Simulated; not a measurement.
## One elementary step

Start structure (CH7AlO2, singlet), relaxed at PBE0-D4/def2-TZVP:

```json
{"atom": "Al1", "x (Å)": "0.2076", "y (Å)": "1.3498", "z (Å)": "-0.1316"}
{"atom": "H2", "x (Å)": "1.7696", "y (Å)": "1.3222", "z (Å)": "0.0388"}
{"atom": "O3", "x (Å)": "-0.4399", "y (Å)": "1.3133", "z (Å)": "-1.6944"}
{"atom": "O4", "x (Å)": "-0.8599", "y (Å)": "1.5589", "z (Å)": "1.1723"}
{"atom": "H5", "x (Å)": "1.2986", "y (Å)": "-1.6787", "z (Å)": "0.4033"}
{"atom": "C6", "x (Å)": "0.2583", "y (Å)": "-1.7092", "z (Å)": "0.0814"}
{"atom": "H7", "x (Å)": "-1.3772", "y (Å)": "1.3837", "z (Å)": "-1.8681"}
{"atom": "H8", "x (Å)": "-0.5708", "y (Å)": "1.6529", "z (Å)": "2.0778"}
{"atom": "H9", "x (Å)": "-0.0862", "y (Å)": "-2.7429", "z (Å)": "0.0579"}
{"atom": "H10", "x (Å)": "0.1680", "y (Å)": "-1.2926", "z (Å)": "-0.9243"}
{"atom": "H11", "x (Å)": "-0.3681", "y (Å)": "-1.1574", "z (Å)": "0.7870"}
```

The step: AlH₃O₂ ([OH][AlH][OH]) + CH₄ → CH₅AlO₂ ([CH3][Al]([OH])[OH]) + H₂; bonds formed: Al1–C6, H2–H5; bonds broken: Al1–H2, H5–C6. Basis: def2-TZVPP and def2-QZVPP; cores frozen in the correlated methods. Extrapolation: Hartree–Fock as exp(−7.88 √X), correlation as X^−2.97. Energies below are by CCSD(T) at an estimated basis limit (MP2 extrapolated from triple and quadruple zeta, plus CCSD(T) − MP2 in triple zeta).

Q: What are the electronic barrier and the energy of the step, from the start structure to the end structure? (An estimate is asked for; the value comes from the calculation.)

A: The calculation gives: Barrier 1.883 eV; step energy 0.262 eV (uphill); reverse barrier, their difference, 1.620 eV. Barrier and step energy count from the start structure, the reverse barrier from the end structure.

The saddle point: One imaginary mode of 1384i cm⁻¹.
| pair | start (Å) | saddle (Å) | end (Å) |
| --- | --- | --- | --- |
| Al1–C6 | 3.07 | 2.08 | 1.93 |
| H2–H5 | 3.06 | 1.07 | 0.75 |
| Al1–H2 | 1.57 | 1.75 | 2.56 |
| H5–C6 | 1.09 | 1.49 | 3.30 |

Zero-point energy (harmonic, PBE0-D4): ZPE is 2.180 eV at the start and 2.078 eV at the saddle, so the barrier goes from 1.883 to 1.780 eV.

The T1 diagnostic stays at or below 0.012.

Labels in which every atom is bracketed show which atoms are joined, not bond orders.

For scale, one of the runs: CCSD(T)/def2-TZVPP, 233 basis functions, launched by `dft run in.yaml --threads 4 --pin off --events-out ev --progress --plain --max-ram 9574MiB`. Hardware: 4 CPU threads of an Arm Neoverse V1, shared host. Wall time 74 s; peak host memory 4.2 GiB.
